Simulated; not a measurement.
Bk88+, 9 electrons, occupied as [He] 2s2 2p5 (the NIST ground configuration). Calculated with a radial shooting solver on a logarithmic mesh with Libxc functionals: scalar-relativistic Kohn-Sham, LDA (Slater exchange, VWN5 correlation), spin-polarised, spherical densities, finite nucleus; open shells are filled with parallel spins first (spin-orbit coupling, left out, can overturn this in heavy ions); Fermi nuclear charge, rms radius 5.82 fm (estimated from 0.836 A^(1/3) + 0.57 fm).

Normalised radial functions P(r) = r R(r), r in bohr:

| r | 2s down |
|---|---|
| 0.0009887 | 1.3776 |
| 0.001188 | 1.5327 |
| 0.00144 | 1.7032 |
| 0.001731 | 1.8717 |
| 0.002081 | 2.0401 |
| 0.002501 | 2.2015 |
| 0.003006 | 2.3459 |
| 0.003642 | 2.4646 |
| 0.004378 | 2.5301 |
| 0.005263 | 2.5276 |
| 0.006326 | 2.4328 |
| 0.007604 | 2.2195 |
| 0.009213 | 1.8426 |
| 0.01107 | 1.3121 |
| 0.01331 | 0.6068 |
| 0.016 | -0.2623 |
| 0.01939 | -1.2998 |
| 0.0233 | -2.3397 |
| 0.02801 | -3.3093 |
| 0.03367 | -4.0706 |
| 0.04047 | -4.4883 |
| 0.04904 | -4.4591 |
| 0.05895 | -3.9804 |
| 0.07085 | -3.1662 |
| 0.08517 | -2.2092 |
| 0.1024 | -1.3237 |
| 0.124 | -0.6405 |
| 0.1491 | -0.2569 |
| 0.1792 | -0.0798 |

2s down: eigenvalue -34520 eV, 1 radial node at r = 0.0152 bohr, <r> = 0.0520 bohr, 90 % of the charge inside 0.0813 bohr.

The run behind this took 0.08 s on one thread (processor not recorded).
